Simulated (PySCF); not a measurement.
Species: C6H4FNO2.
SMILES with atom numbers: `[O:1]=[N+:2]([O-:3])[c:4]1[cH:5][cH:6][c:7]([F:8])[cH:9][cH:10]1` (hydrogens: H11 on C5; H12 on C6; H13 on C9; H14 on C10)

Structure used (PBE0-D3(BJ)/def2-SVP), in Å, numbered top down from 1:
```
atom  x, y, z in Å
O1     2.9664    1.4642   -0.3757
N2     2.5374    0.3519   -0.1633
O3     3.2132   -0.6432   -0.0248
C4     1.0833    0.1970   -0.0660
C5     0.5530   -1.0738    0.1396
C6    -0.8247   -1.2202    0.2378
C7    -1.6315   -0.0904    0.1302
F8    -2.9455   -0.2287    0.2311
C9    -1.1014    1.1804   -0.0782
C10    0.2762    1.3258   -0.1790
H11    1.2298   -1.9243    0.2202
H12   -1.2869   -2.1954    0.3980
H13   -1.7748    2.0353   -0.1569
H14    0.7428    2.2973   -0.3418
```

Method used: PySCF, TDDFT CAM-B3LYP/def2-SVPD, vertical, gas phase, core orbitals frozen in the response.

Excitation energies and transition dipoles (atomic units, axes of the coordinates) of those of the lowest 6 singlets that add 0.02 au or more to the mean polarisability:

```tsv
state	ΔE (hartree)	μx	μy	μz
S3	0.1847	-0.013	0.224	-0.028
S4	0.1858	-1.370	-0.144	0.095
S5	0.2248	-0.055	0.462	-0.045
S6	0.2416	0.131	-1.110	0.171
```

Problem. What does each state add to αxx, αyy and αzz, and how do the sums compare with the full static tensor?

Solution. Each state adds 2 μα² / ΔE.

```json
{"state": "S3", "αxx (au)": "0.00", "αyy (au)": "0.54", "αzz (au)": "0.01"}
{"state": "S4", "αxx (au)": "20.20", "αyy (au)": "0.22", "αzz (au)": "0.10"}
{"state": "S5", "αxx (au)": "0.03", "αyy (au)": "1.90", "αzz (au)": "0.02"}
{"state": "S6", "αxx (au)": "0.14", "αyy (au)": "10.20", "αzz (au)": "0.24"}
{"state": "all 6 states", "αxx (au)": "20.4", "αyy (au)": "12.9", "αzz (au)": "0.4"}
{"state": "full response", "αxx (au)": "114.2", "αyy (au)": "93.7", "αzz (au)": "48.9"}
{"state": "share (%)", "αxx (au)": "18", "αyy (au)": "14", "αzz (au)": "1"}
```

The rest comes from the higher roots of the same response equations.

Problem. Give the full tensor and its principal values.

Solution. In au, rows and columns x, y, z:
```
x   114.2   1.8  -3.9
y     1.8  93.7  -6.9
z    -3.9  -6.9  48.9
```
Principal values 47.6, 94.5 and 114.7 au; mean 85.6 au (12.68 Å³).

Problem. By how much does the contribution of these states grow at 1064 nm?

Solution. With ω = 0.0428 hartree each state's term in the mean polarisability goes from f / ΔE² to f / (ΔE² − ω²), f = (2/3) ΔE |μ|²; the sum over all 6 states goes from 11.22 to 11.76 au, a rise of 0.53 au. The full frequency-dependent response rises by 1.18 au, from 85.60 to 86.78 au.

A one-level model with all 52 active electrons at a single energy would need ΔE = √(N/α) = 21.2 eV to give this α, against S1 at 4.10 eV.

Run time: the TDDFT CAM-B3LYP/def2-SVPD run behind this (14 atoms in its input) took 66 s on one thread of Arm Neoverse V1, with a peak memory of 1.2 GiB. The host was shared with other jobs.
